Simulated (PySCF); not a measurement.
## How the electrostatic solvation energy scales with the dielectric constant

System: C2H10AlP (SMILES P.[CH3][AlH][CH3]), singlet, at a GFN2-xTB geometry (such geometries of metal compounds can be far from the true shape). Level: M062X/6-31G (PySCF). Sums are taken with unrounded values, so a last digit can differ.

IEF-PCM at a fixed geometry gives E(solvent) - E(gas) = -4.68 kcal/mol in dichloromethane (ε = 8.93). Other solvents: chloroform (ε = 4.7113), n-hexane (ε = 1.8819).

Problem. Estimate the other solvents by scaling with f(ε) = (ε - 1)/(2ε + 1) (Onsager, for a dipole).

Solution. f = 0.4205 for dichloromethane; each estimate is -4.68 × f(ε)/0.4205.
| solvent | f(ε) | estimate (kcal/mol) | IEF-PCM run (kcal/mol) |
|---|---|---|---|
| chloroform | 0.3561 | -3.97 | -3.95 |
| n-hexane | 0.1851 | -2.06 | -2.04 |
The scaling leaves out higher multipoles, the cavity's shape and the solute's polarisation. Cavity and dispersion terms are in neither column.
